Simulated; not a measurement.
System: C₂H₈N₂, charge 0, singlet. C2H8N2 (ethane-1,2-diamine, SMILES NCCN).
B3LYP-D3(BJ)/def2-TZVP minimum from the program:
```xyz
12

N      1.8004     0.4329    -0.2539
C      0.5735     0.1334     0.4836
C     -0.5515    -0.2148    -0.4799
N     -1.7787    -0.5130     0.2575
H      2.5813     0.5552     0.3786
H      1.7040     1.2957    -0.7773
H      0.2389     0.9548     1.1379
H      0.7571    -0.7273     1.1290
H     -0.2619    -1.1016    -1.0463
H     -0.6612     0.6050    -1.2084
H     -2.5003    -0.8544    -0.3651
H     -2.1418     0.3214     0.7042
```

Atomisation energy term by term, kcal/mol (programs: the program). UHF or UKS for unpaired electrons; spin-orbit terms are left out. Cores are frozen in correlated methods. Rows without X2C or -DK are non-relativistic. CBS(X,Y): correlation extrapolated as X^-3, Hartree-Fock from the larger set. A bracket is a step between two methods taken in the basis named. 'core' is core correlation in cc-pwCVTZ, 'X2C' scalar relativity in cc-pVTZ-DK, both at CCSD(T). Where a partner has so few electrons that a lower coupled-cluster level is exact, that level stands in.

| term | basis | kcal/mol |
|---|---|---|
| Hartree-Fock | cc-pVQZ | 733.51 |
| CCSD correlation | CBS(cc-pVTZ,cc-pVQZ) | 292.23 |
| (T) | CBS(cc-pVTZ,cc-pVQZ) | 15.97 |
| CCSDT(Q) - CCSD(T) | cc-pVDZ | 0.70 |
| core correlation | cc-pwCVTZ | 3.57 |
| scalar relativity | X2C, cc-pVTZ-DK | -0.92 |
| minus zero-point energy | B3LYP-D3(BJ)/def2-TZVP, harmonic | -69.12 |
| sum: D0 |  | 975.9 |
